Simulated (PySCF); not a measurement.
PySCF job for Os(Cp)2 (C10H10Os), SMILES [Os+2].c1cc[cH-]c1.c1cc[cH-]c1 (of its parts, which are bonded in the computed structure), neutral, multiplicity 1, PBE-D3(BJ)/def2-SVP. Geometry: PBE-D3(BJ)/def2-SVP. The spin state was assumed, not searched. The isomer is the one that the SMILES or the coordinates give; other isomers of the formula were not compared. The def2 effective core potentials stand for the cores of Os; spin–orbit coupling is left out.

```python
import numpy as np
from pyscf import gto, scf, dft, df
from pyscf.hessian import thermo

mol = gto.M(
    atom='''
    Os    0.00000000   -0.00000000   -0.00000000
    C     0.37962061    1.16835212    1.82775367
    C     1.22847811   -0.00000000    1.82775367
    C     0.37962061   -1.16835211    1.82775367
    C    -0.99385967   -0.72208132    1.82775367
    C    -0.99385967    0.72208132    1.82775367
    H     0.71837023    2.21091624    1.84677156
    H     2.32469490   -0.00000000    1.84677156
    H     0.71837023   -2.21091624    1.84677156
    H    -1.88071769   -1.36642138    1.84677156
    H    -1.88071768    1.36642138    1.84677156
    C     0.37962061   -1.16835212   -1.82775367
    C     1.22847811    0.00000000   -1.82775367
    C     0.37962062    1.16835211   -1.82775367
    C    -0.99385967    0.72208132   -1.82775367
    C    -0.99385967   -0.72208132   -1.82775367
    H     0.71837023   -2.21091624   -1.84677156
    H     2.32469490    0.00000000   -1.84677156
    H     0.71837023    2.21091624   -1.84677156
    H    -1.88071768    1.36642138   -1.84677155
    H    -1.88071768   -1.36642138   -1.84677155
    ''',
    basis='def2-SVP',
    ecp={'Os': 'def2-svp'},
    charge=0,
    spin=0,
    max_memory=1600,
    verbose=3,
)
mf = dft.RKS(mol, xc='pbe').density_fit(auxbasis='def2-universal-jkfit')
mf.disp = 'd3bj'
mf.grids.level = 3
mf.conv_tol = 1e-11
mf.max_cycle = 100
mf.kernel()

# [left out here: the lines that compute and print the analytic Hessian (its translational invariance restored by hand, since the grid's response is missing), thermochemistry and intensities]
```

Program output:

```
converged SCF energy = -477.111747386073

WARN: DFTD3 does not support analytical Hessian, using finite difference


WARN: Mole.unit (angstrom) is changed to Bohr

Mode                                 0                   1                   2
Irrep
Freq [cm^-1]                       38.8329            141.7152            141.7404
Reduced mass [au]                   3.4123              4.9761              4.9762
Force const [Dyne/A]                0.0030              0.0589              0.0589
Char temp [K]                      55.8719            203.8966            203.9329
Normal mode                   x     y     z       x     y     z       x     y     z
       0  Os                -0.00  0.00 -0.00    0.00  0.03  0.00   -0.03  0.00 -0.00
       1   C                 0.08 -0.02 -0.00   -0.00 -0.05  0.07    0.05 -0.00 -0.02
       2   C                 0.00 -0.08 -0.00   -0.00 -0.05  0.00    0.05 -0.00 -0.08
       3   C                -0.08 -0.02  0.00   -0.00 -0.05 -0.07    0.05 -0.00 -0.02
       4   C                -0.05  0.06 -0.00   -0.00 -0.05 -0.04    0.05 -0.00  0.06
       5   C                 0.05  0.06  0.00   -0.00 -0.05  0.04    0.05 -0.00  0.06
       6   H                 0.14 -0.05 -0.00    0.00 -0.05  0.15    0.05 -0.00 -0.05
       7   H                 0.00 -0.15 -0.00   -0.00 -0.05  0.00    0.05 -0.00 -0.16
       8   H                -0.14 -0.05  0.00   -0.00 -0.05 -0.15    0.05  0.00 -0.05
       9   H                -0.09  0.12 -0.00    0.00 -0.05 -0.09    0.05 -0.00  0.13
      10   H                 0.09  0.12  0.00   -0.00 -0.05  0.09    0.05  0.00  0.13
      11   C                 0.08  0.02  0.00   -0.00 -0.05  0.07    0.05 -0.00  0.02
      12   C                 0.00  0.08  0.00   -0.00 -0.05 -0.00    0.05 -0.00  0.08
      13   C                -0.08  0.02 -0.00   -0.00 -0.05 -0.07    0.05 -0.00  0.02
      14   C                -0.05 -0.06  0.00   -0.00 -0.05 -0.04    0.05 -0.00 -0.06
      15   C                 0.05 -0.06 -0.00   -0.00 -0.05  0.04    0.05 -0.00 -0.06
      16   H                 0.14  0.05  0.00   -0.00 -0.05  0.15    0.05  0.00  0.05
      17   H                 0.00  0.15  0.00   -0.00 -0.05 -0.00    0.05 -0.00  0.16
      18   H                -0.14  0.05 -0.00    0.00 -0.05 -0.15    0.05 -0.00  0.05
      19   H                -0.09 -0.12 -0.00   -0.00 -0.05 -0.09    0.05  0.00 -0.13
      20   H                 0.09 -0.12 -0.00    0.00 -0.05  0.09    0.05 -0.00 -0.13
Mode                                 3                   4                   5
Irrep
Freq [cm^-1]                      332.2788            344.4910            392.6154
Reduced mass [au]                   8.2396              5.2539              4.9704
Force const [Dyne/A]                0.5360              0.3674              0.4514
Char temp [K]                     478.0752            495.6459            564.8861
Normal mode                   x     y     z       x     y     z       x     y     z
       0  Os                 0.00  0.00 -0.05    0.00 -0.00 -0.00    0.00  0.00  0.00
       1   C                -0.00 -0.01  0.07    0.00  0.01 -0.09    0.05 -0.00  0.03
       2   C                -0.01 -0.00  0.07    0.01  0.00 -0.09    0.03 -0.00  0.11
       3   C                -0.00  0.01  0.07    0.00 -0.01 -0.09    0.05  0.00  0.03
       4   C                 0.01  0.00  0.07   -0.00 -0.00 -0.09    0.04 -0.01 -0.09
       5   C                 0.01 -0.00  0.07   -0.00  0.00 -0.09    0.04  0.01 -0.09
       6   H                -0.00 -0.01  0.09    0.00  0.01 -0.11    0.06 -0.01  0.04
       7   H                -0.01 -0.00  0.09    0.01 -0.00 -0.11    0.03 -0.00  0.14
       8   H                -0.00  0.01  0.09    0.00 -0.01 -0.11    0.06  0.01  0.04
       9   H                 0.01  0.00  0.09   -0.01 -0.00 -0.11    0.04 -0.02 -0.12
      10   H                 0.01 -0.00  0.09   -0.01  0.00 -0.11    0.04  0.01 -0.12
      11   C                 0.00 -0.01  0.07    0.00 -0.01  0.09   -0.05 -0.00  0.03
      12   C                 0.01 -0.00  0.07    0.01  0.00  0.09   -0.03  0.00  0.11
      13   C                 0.00  0.01  0.07    0.00  0.01  0.09   -0.05  0.00  0.03
      14   C                -0.01  0.00  0.07   -0.00  0.00  0.09   -0.04 -0.01 -0.09
      15   C                -0.01 -0.00  0.07   -0.00 -0.00  0.09   -0.04  0.01 -0.09
      16   H                 0.00 -0.01  0.09    0.00 -0.01  0.11   -0.06 -0.01  0.04
      17   H                 0.01 -0.00  0.09    0.01  0.00  0.11   -0.03  0.00  0.14
      18   H                 0.00  0.01  0.09    0.00  0.01  0.11   -0.06  0.01  0.04
      19   H                -0.01  0.00  0.09   -0.01  0.00  0.11   -0.04 -0.01 -0.12
      20   H                -0.01 -0.00  0.09   -0.01 -0.00  0.11   -0.04  0.02 -0.12
Mode                                 6                   7                   8
Irrep
Freq [cm^-1]                      392.6172            412.5391            412.5451
[...]
      15   C                -0.01 -0.01 -0.00   -0.03 -0.02 -0.00    0.01  0.01  0.00
      16   H                 0.11 -0.33 -0.01    0.09 -0.27 -0.00   -0.10  0.31  0.01
      17   H                -0.43  0.00  0.01   -0.04  0.00  0.00    0.42  0.00 -0.01
      18   H                 0.11  0.33 -0.01   -0.07 -0.21  0.00   -0.11 -0.35  0.01
      19   H                 0.10 -0.08  0.00   -0.32  0.23 -0.01   -0.13  0.10 -0.00
      20   H                 0.11  0.08  0.00    0.34  0.24  0.01   -0.08 -0.06 -0.00
Mode                                51                  52                  53
Irrep
Freq [cm^-1]                     3180.9063           3180.9109           3181.2360
Reduced mass [au]                   1.0973              1.0973              1.0979
Force const [Dyne/A]                6.5417              6.5417              6.5464
Char temp [K]                    4576.6159           4576.6226           4577.0903
Normal mode                   x     y     z       x     y     z       x     y     z
       0  Os                 0.00  0.00  0.00    0.00 -0.00 -0.00   -0.00  0.00  0.00
       1   C                 0.00  0.01  0.00    0.01  0.03  0.00    0.00  0.01  0.00
       2   C                 0.04 -0.00  0.00   -0.00 -0.00 -0.00    0.04  0.00  0.00
       3   C                 0.00 -0.01  0.00   -0.01  0.03 -0.00    0.00 -0.01  0.00
       4   C                 0.02  0.02 -0.00    0.02  0.01 -0.00    0.02  0.02 -0.00
       5   C                 0.02 -0.02 -0.00   -0.02  0.01  0.00    0.02 -0.02 -0.00
       6   H                -0.04 -0.13 -0.00   -0.13 -0.38 -0.01   -0.04 -0.12 -0.00
       7   H                -0.42  0.00 -0.01    0.01  0.00  0.00   -0.42 -0.00 -0.01
       8   H                -0.04  0.12 -0.00    0.13 -0.39  0.01   -0.04  0.13 -0.00
       9   H                -0.28 -0.21  0.01   -0.20 -0.14  0.00   -0.27 -0.20  0.01
      10   H                -0.27  0.20  0.01    0.21 -0.15 -0.00   -0.28  0.21  0.01
      11   C                -0.00  0.01  0.00    0.01 -0.03 -0.00    0.00 -0.01 -0.00
      12   C                -0.04  0.00  0.00    0.00  0.00 -0.00    0.04  0.00 -0.00
      13   C                -0.00 -0.01  0.00   -0.01 -0.03  0.00    0.00  0.01 -0.00
      14   C                -0.02  0.02 -0.00    0.02 -0.01  0.00    0.02 -0.02  0.00
      15   C                -0.02 -0.02 -0.00   -0.02 -0.01 -0.00    0.02  0.02  0.00
      16   H                 0.04 -0.12 -0.00   -0.13  0.39  0.01   -0.04  0.13  0.00
      17   H                 0.42 -0.00 -0.01   -0.01 -0.00  0.00   -0.42 -0.00  0.01
      18   H                 0.04  0.13 -0.00    0.13  0.38 -0.01   -0.04 -0.12  0.00
      19   H                 0.27 -0.20  0.01   -0.21  0.15 -0.00   -0.28  0.21 -0.01
      20   H                 0.28  0.21  0.01    0.20  0.14  0.00   -0.27 -0.20 -0.01
Mode                                54                  55                  56
Irrep
Freq [cm^-1]                     3181.2400           3190.3799           3190.4390
Reduced mass [au]                   1.0979              1.1081              1.1080
Force const [Dyne/A]                6.5464              6.6454              6.6447
Char temp [K]                    4577.0960           4590.2463           4590.3314
Normal mode                   x     y     z       x     y     z       x     y     z
       0  Os                -0.00 -0.00  0.00   -0.00  0.00 -0.00    0.00  0.00  0.00
       1   C                 0.01  0.03  0.00    0.01  0.03  0.00   -0.01 -0.03 -0.00
       2   C                 0.00 -0.00  0.00    0.03 -0.00  0.00   -0.03  0.00 -0.00
       3   C                -0.01  0.03 -0.00    0.01 -0.03  0.00   -0.01  0.03 -0.00
       4   C                 0.02  0.01 -0.00   -0.02 -0.02  0.00    0.02  0.02 -0.00
       5   C                -0.02  0.01  0.00   -0.02  0.02  0.00    0.02 -0.02 -0.00
       6   H                -0.13 -0.39 -0.01   -0.09 -0.28 -0.00    0.09  0.28  0.00
       7   H                -0.01  0.00 -0.00   -0.30  0.00 -0.00    0.30 -0.00  0.00
       8   H                 0.13 -0.38  0.01   -0.09  0.28 -0.00    0.09 -0.28  0.00
       9   H                -0.21 -0.15  0.00    0.24  0.18 -0.00   -0.24 -0.18  0.00
      10   H                 0.20 -0.14 -0.00    0.24 -0.18 -0.00   -0.24  0.18  0.00
      11   C                -0.01  0.03  0.00    0.01 -0.03 -0.00    0.01 -0.03 -0.00
      12   C                 0.00 -0.00 -0.00    0.03  0.00 -0.00    0.03  0.00 -0.00
      13   C                 0.01  0.03 -0.00    0.01  0.03 -0.00    0.01  0.03 -0.00
      14   C                -0.02  0.01 -0.00   -0.02  0.02 -0.00   -0.02  0.02 -0.00
      15   C                 0.02  0.01  0.00   -0.02 -0.02 -0.00   -0.02 -0.02 -0.00
      16   H                 0.13 -0.38 -0.01   -0.09  0.28  0.00   -0.09  0.28  0.00
      17   H                -0.01  0.00  0.00   -0.30 -0.00  0.00   -0.30 -0.00  0.00
      18   H                -0.13 -0.39  0.01   -0.09 -0.28  0.00   -0.09 -0.28  0.00
      19   H                 0.20 -0.14  0.00    0.24 -0.18  0.00    0.24 -0.18  0.00
      20   H                -0.21 -0.15 -0.00    0.24  0.18  0.00    0.24  0.18  0.00
temperature 298.1500 [K]
pressure 101325.00 [Pa]
Rotational constants [GHz] 2.14380 0.91306 0.91306
Symmetry number 10
Zero-point energy (ZPE) 0.16364 [Eh]   429646.199 [J/mol]
                           tot       elec      trans        rot        vib
Entropy [J/mol/K]       381.329      0.000    180.703    104.603     96.023
Cv [J/mol/K]            162.098      0.000     12.472     12.472    137.155
Cp [J/mol/K]            170.413      0.000     20.786     12.472    137.155
Internal energy [J/mol]                      3718.434   3718.434 446247.101
Internal energy [Eh]   -476.93895  -477.11175
Enthalpy [J/mol]                             6197.391   3718.434 446247.101
Enthalpy [Eh]          -476.93800
Gibbs free energy [J/mol]                  -47679.176 -27469.067 417617.791
Gibbs free energy [Eh] -476.98131
mode   freq/cm-1   IR/(km/mol)
   1       38.83         0.000
   2      141.72         5.018
   3      141.74         5.016
   4      332.28        10.736
   5      344.49         0.000
   6      392.62         0.000
   7      392.62         0.000
   8      412.54        13.355
   9      412.55        13.356
  10      569.78         0.000
  11      569.79         0.000
  12      573.79         0.000
  13      573.80         0.000
  14      779.07         0.000
  15      779.09         0.000
  16      785.41         0.000
  17      785.42         0.000
  18      797.80        42.236
  19      807.62         0.000
  20      812.51         0.000
  21      812.53         0.000
  22      830.81         0.967
  23      830.82         0.968
  24      857.49         0.000
  25      857.50         0.000
  26      870.44         0.000
  27      870.45         0.000
  28      971.96         0.000
  29      971.97         0.000
  30      983.96        17.919
  31      983.97        17.917
  32     1021.00         0.000
  33     1021.01         0.000
  34     1029.66         0.000
  35     1029.68         0.000
  36     1097.30         0.000
  37     1099.56        35.998
  38     1218.76         0.000
  39     1219.16         0.000
  40     1353.21         0.000
  41     1353.23         0.000
  42     1375.77         0.000
  43     1375.79         0.000
  44     1392.05         0.000
  45     1392.05         0.000
  46     1394.18         4.567
  47     1394.19         4.568
  48     3168.21         0.000
  49     3168.21         0.000
  50     3168.88         0.000
  51     3168.88         0.000
  52     3180.91         0.000
  53     3180.91         0.000
  54     3181.24         6.399
  55     3181.24         6.394
  56     3190.38         0.000
  57     3190.44         2.500
max |gradient| / (hartree/bohr): 2.695312993170824e-05
APT charges: [-0.9661  0.0583  0.0583  0.0583  0.0583  0.0583  0.0383  0.0383  0.0383
  0.0383  0.0383  0.0583  0.0583  0.0583  0.0583  0.0583  0.0383  0.0383
  0.0383  0.0383  0.0383]
```

The run converged.

Cost: around 17 core-minutes (rough).
